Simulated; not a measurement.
Polarisability of the actinium ion Ac+, [Rn] 7s2, at imaginary frequency. All-electron calculation, scalar-relativistic Kohn-Sham, LDA (Slater exchange, VWN5 correlation), spin-polarised, spherical densities, finite nucleus; Fermi nuclear charge, rms radius 5.6697 fm. Program: a radial shooting solver on a logarithmic mesh with Libxc functionals. Response by self-consistent Sternheimer equations with the Hartree and adiabatic LDA kernel, the relativistic mass of each level held fixed and spin-orbit coupling left out.

| w (hartree) | alpha1(iw) (bohr^3) | alpha2(iw) (bohr^5) |
|---|---|---|
| 0.00266 | 95.81 | 2748 |
| 0.0143 | 95.19 | 2600 |
| 0.0360 | 91.88 | 2055 |
| 0.0697 | 82.68 | 1395 |
| 0.118 | 66.43 | 959.9 |
| 0.186 | 47.33 | 682.1 |
| 0.280 | 31.24 | 469.4 |
| 0.413 | 20.21 | 302.2 |
| 0.605 | 13.09 | 182.0 |
| 0.892 | 8.308 | 103.0 |
| 1.35 | 4.964 | 54.05 |
| 2.12 | 2.709 | 25.41 |
| 3.59 | 1.297 | 10.08 |
| 6.94 | 0.4803 | 3.021 |
| 17.5 | 0.1095 | 0.5200 |

Static values: alpha1 = 95.84 bohr^3 (14.20 angstrom^3; uncoupled 167.2), alpha2 = 2754 bohr^5, alpha3 = 30810 bohr^7. C6 = 1350, C8 = 122400, triple-dipole C9 = 90720 atomic units. One-pole (London) frequency 4 C6 / (3 alpha1^2) = 0.196 hartree, against 0.348 for minus the highest occupied eigenvalue.

Time and hardware: the calculation behind this took 1.8 s on one thread (processor not recorded).
